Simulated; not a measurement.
Total energies of C$_{2}$H$_{4}$AlCl (`C=[CH][AlH][Cl]`).

```xyz
8

C     0.015   -1.356   -0.332
C     0.082   -0.086   -0.740
Al   -0.034    1.380    0.509
Cl   -0.278    0.875    2.537
H    -0.108   -1.615    0.716
H     0.079   -2.196   -1.021
H     0.206    0.086   -1.809
H     0.038    2.911    0.140
```

Total charge 0; spin multiplicity 1. All single points use the PBE0-D4/def2-TZVP geometry. It is one conformer, not always the lowest. Basis def2-TZVPP.

RPA on PBE orbitals: Hartree–Fock energy of these orbitals -779.54170 Eh, correlation -0.99735 Eh (frozen core).

```csv
functional,energy without D4 (Eh),D4 term (kJ/mol)
PBE,-780.90088,-15.7
revPBE,-781.17719,-44.5
BLYP,-781.30228,-34.1
r2SCAN,-781.23260,-3.8
PBE0,-780.97312,-13.4
r2SCANh,-781.22614,-4.1
HSE06 (plane-wave form),-780.95452,-12.6
BHLYP,-781.29554,-20.8
LC-ωPBE,-781.07204,–
ωB97X-V,-781.20825,–
```

Question: Give the same for LDA (SPW92), B97M-V, B3LYP, r2SCAN0, CAM-B3LYP, ωB97M-V, B2PLYP, PBE-QIDH. (Best estimate.)

Answer: Computed: 
```json
{"functional": "LDA (SPW92)", "energy without D4 (Eh)": "-778.04679", "D4 term (kJ/mol)": "–"}
{"functional": "B97M-V", "energy without D4 (Eh)": "-781.17003", "D4 term (kJ/mol)": "–"}
{"functional": "B3LYP", "energy without D4 (Eh)": "-781.38471", "D4 term (kJ/mol)": "-25.6"}
{"functional": "r2SCAN0", "energy without D4 (Eh)": "-781.21721", "D4 term (kJ/mol)": "-4.5"}
{"functional": "CAM-B3LYP", "energy without D4 (Eh)": "-781.31353", "D4 term (kJ/mol)": "-13.8"}
{"functional": "ωB97M-V", "energy without D4 (Eh)": "-781.26121", "D4 term (kJ/mol)": "–"}
{"functional": "B2PLYP", "energy without D4 (Eh)": "-781.02220", "D4 term (kJ/mol)": "–"}
{"functional": "PBE-QIDH", "energy without D4 (Eh)": "-780.79021", "D4 term (kJ/mol)": "–"}
```

B3LYP takes the VWN-RPA correlation (the form of Gaussian; ORCA's B3LYP/G). HSE06 is the plane-wave form, built on full-range PBE exchange. The double hybrids freeze the cores in their second-order part.

LC-ωPBE has ω = 0.4 bohr⁻¹.

Wall times of runs on this molecule (8 atoms): PBE0-D4/def2-TZVPP single point, 3.5 s; wB97X-V/def2-TZVPP single point, 8.5 s; B97M-V/def2-TZVPP single point, 9.5 s; wB97M-V/def2-TZVPP single point, 12 s; PBE0-D4/def2-TZVP relaxation, 25 s; PBE0-D4/def2-TZVP vibrational analysis, 2.1 min. They ran on 2 threads (processor not recorded). The program was a development build.
